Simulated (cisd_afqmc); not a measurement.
Input (AFQMC/CISD/cc-pV(D+d)Z; cisd_afqmc is a phaseless AFQMC code with CISD trial states that reads the integrals written by the unnamed code): A basis named .json is the Basis Set Exchange file of that set.

Unnamed-code input:
```python
import cisd_afqmc

open("ham.yaml", "w").write("""\
crystal:
  periodic: [false, false, false]
  atoms:
    - {symbol: C, position_ang: [-0.84689837, 0.70995646, 0.32784614]}
    - {symbol: Si, position_ang: [0.40291504, -0.33776442, -0.15597402]}
    - {symbol: H, position_ang: [-0.85987705, 1.18479319, 1.31372013]}
    - {symbol: H, position_ang: [-1.68966585, 0.95249331, -0.32675660]}
    - {symbol: H, position_ang: [0.43744878, -0.99026568, -1.48759145]}
    - {symbol: H, position_ang: [1.55267380, -0.67805774, 0.71718730]}
basis:
  gaussian:
    orbitals: cc-pV_D+d_Z.json
magnetization: {spin_polarized: false}
correlation: {method: ccsd, electrons: outside_noble_gas, hamiltonian_folder: ham}
""")
rep = cisd_afqmc.dft("ham.yaml")
e_ccsd = rep["correlation"]["coupled_cluster"]["energy"]["hartree"]
out = cisd_afqmc.run("ham", e_ccsd, trial="CISD", walkers=2000, populations=1, threads=12, dt=0.005, steps=40, early=24, settle=10, least=100,
    cut=5e-5, rank_cut=2e-4, target=0.0004, seconds=1000, seed=4, memory=62639, gpu=True)
```

Output:

```
orbitals 51, occupied [6], factors 302 of 561, rank of the doubles 119 of 270
E(HF) = -329.065195
E(CCSD) on the cut factors = -329.343057, shift to the whole factors -0.000016
Energy of the trial state on the determinant = -329.343027
  tau behind 7.2 of longer steps, mean of the populations' last blocks
   2.0  -329.35489
   4.0  -329.35378
   6.0  -329.35339
   8.0  -329.35435
  10.0  -329.35541
  12.0  -329.35439
  14.0  -329.35384
  16.0  -329.35394
  18.0  -329.35412
  20.0  -329.35376
  22.0  -329.35394
blocks 100 (0 outliers left out), error by blocks joined: 1: 0.00010, 2: 0.00012, 4: 0.00014, 8: 0.00016
E(AFQMC/CISD) = -329.35409 +/- 0.00016
```
